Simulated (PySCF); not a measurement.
Intended: H3Sb, charge -1, doublet, at the geometry of the source list (a state made from the parent by changing its charge; the spin is typed, not shown lowest) (core potentials on Sb) (in this run its highest filled SCF level lies above zero, so its values depend strongly on the basis, on diffuse functions most of all), BHANDHLYP/def2-SVPD, TDA run with PySCF.

Input for PySCF:
```python
from pyscf import gto, scf, dft, tdscf

mol = gto.M(
    atom='''
Sb    0.00730000   -0.01090000    0.74510000
H    -0.88780000   -1.05330000   -0.24620000
H    -0.47700000    1.26950000   -0.23690000
H     1.35750000   -0.20530000   -0.26200000
''',
    basis='def2-svpd',
    ecp={'Sb': 'def2-svpd'},
    charge=-1,
    spin=1,
    verbose=4,
)

mf = dft.UKS(mol)
mf.xc = 'bhandhlyp'
mf.max_cycle = 2
mf.kernel()
td = mf.TDA()
td.nstates = 5
td.kernel()
td.analyze(verbose=3)
```

What the program printed (banner, timings and long lists left out):

```
number electrons alpha = 14  beta = 13
XC library pyscf.dft.libxc version 7.1.2
    S. Lehtola, C. Steigemann, M. J. T. Oliveira, and M. A. L. Marques,  SoftwareX 7, 1–5 (2018)
XC functionals = bhandhlyp
    A. D. Becke,  J. Chem. Phys. 98, 1372 (1993)
    Defined through Gaussian implementation.
radial grids:
    Treutler-Ahlrichs [JCP 102, 346 (1995); DOI:10.1063/1.469408] (M4) radial grids

becke partition: Becke, JCP 88, 2547 (1988); DOI:10.1063/1.454033
pruning grids: <function nwchem_prune>
grids dens level: 3
symmetrized grids: False
atomic radii adjust function: <function treutler_atomic_radii_adjust>
small_rho_cutoff = 0
Set gradient conv threshold to 3.16228e-05
tot grids = 51384
init E= -215.891251096053

cycle= 1 E= -240.596549735631  delta_E= -24.7  |g|= 1.58  |ddm|= 7.65

cycle= 2 E= -241.006586880731  delta_E= -0.41  |g|= 1.35  |ddm|= 18.4
SCF not converged.
SCF energy = -241.006586880731 after 2 cycles  <S^2> = 0.7889556  2S+1 = 2.0385834

******** <class 'pyscf.tdscf.uks.TDA'> for <class 'pyscf.dft.uks.UKS'> ********
nstates = 5
deg_eia_thresh = 1.000e-03
wfnsym = None
conv_tol = 1e-05
eigh lindep = 1e-12
eigh level_shift = 0
eigh max_cycle = 100

WARN: Ground state SCF is not converged

Excitation energies (eV)
[0.04439276 0.47306723 0.754797   0.82858324 0.98455644]

** Excitation energies and oscillator strengths **
Excited State   1:      0.04439 eV  27928.92 nm  f=0.0002
Excited State   2:      0.47307 eV   2620.86 nm  f=0.0013
Excited State   3:      0.75480 eV   1642.62 nm  f=0.0043
Excited State   4:      0.82858 eV   1496.34 nm  f=0.0006
Excited State   5:      0.98456 eV   1259.29 nm  f=0.0045
```

Problem. Why isn't this the intended calculation, and what should change?

Solution. The response ran on an unconverged SCF. The run doesn't converge: `WARN: Ground state SCF is not converged`. Mend: converge the SCF first.
```diff
 mf.xc = 'bhandhlyp'
-mf.max_cycle = 2
 mf.kernel()
```
The mended run converges to -241.88805 Eh.
